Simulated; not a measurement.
System: C$_{3}$H$_{7}$F, net charge 0, singlet state. 
Coordinates optimised at B3LYP-D3(BJ)/def2-TZVP:
```xyz
11

C      1.5972     0.1985     0.1045
C      0.4634    -0.7788    -0.1922
C     -0.8764    -0.3178     0.3362
F     -1.2573     0.8787    -0.2853
H      1.3939     1.1739    -0.3382
H      1.7230     0.3383     1.1809
H      2.5435    -0.1649    -0.2985
H      0.3757    -0.9435    -1.2696
H      0.6749    -1.7544     0.2580
H     -0.8372    -0.1203     1.4111
H     -1.6624    -1.0486     0.1336
```
Charge 0, spin multiplicity 1.

Basis-set convergence of Hartree-Fock and MP2 correlation energies (hartree) with the program. Correlated levels leave the core frozen unless marked. No spin-orbit coupling. No relativistic terms.

```csv
basis,functions,E(HF),"E(corr, MP2)"
cc-pVDZ,91,-217.12759,-0.61865
cc-pVTZ,218,…,…
```

Question: What belongs in the gaps?

Answer: 
- cc-pVTZ, E(HF): -217.19709
- cc-pVTZ, E(corr, MP2): -0.78130
